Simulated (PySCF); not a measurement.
**Question.** Give a GFN2-xTB geometry of `C=C=C(C)C(=O)OC`.

**Answer.** 
```
atom  x, y, z in Å
C1    -1.7223   -1.3147   -1.5688
C2    -1.2710   -0.4673   -0.7062
C3    -0.8119    0.3888    0.1680
C4    -1.6580    1.4320    0.8408
C5     0.6168    0.3738    0.5593
O6     1.1061    1.1175    1.3729
O7     1.3163   -0.5689   -0.0969
C8     2.6951   -0.6459    0.2291
H9    -1.7294   -1.1009   -2.6256
H10   -2.1053   -2.2777   -1.2714
H11   -1.5964    1.3105    1.9207
H12   -1.2779    2.4232    0.5990
H13   -2.6931    1.3509    0.5220
H14    3.1876    0.3087    0.0318
H15    3.1136   -1.4277   -0.3990
H16    2.8223   -0.8934    1.2851
```

Any rigid rotation of these coordinates is as good. Atoms count from 1 in this order. O7 (ester single-bonded oxygen) is bent (angle 115.6°). The 4 C–C bonds span 1.291 Å (C1=C2, drawn double) to 1.502 Å (C3–C4, drawn single), a spread of 0.211 Å. The 3 C–O bonds span 1.206 Å (C5=O6, drawn double) to 1.419 Å (O7–C8, drawn single), a spread of 0.213 Å. The 8 heavy atoms lie in one plane (0.010 Å rms).

Bonds between heavy atoms (Å): C1=C2 1.291, C2=C3 1.307, C3–C4 1.502, C3–C5 1.481, C5=O6 1.206, C5–O7 1.345, O7–C8 1.419.

Computed geometry: GFN2-xTB, gas phase.

Point group: near Cs, missed by 0.09 Å at most; the miss may be what the optimiser left on a soft mode. Stationary, but not proved a minimum. One conformer, not necessarily the lowest (C2–C3–C5–O6 -179°, C3–C5–O7–C8 180°).

Timing: the TDDFT B3LYP/def2-SVPD run behind this (16 atoms in its input) needed 41 s of wall time on one thread (processor not recorded).
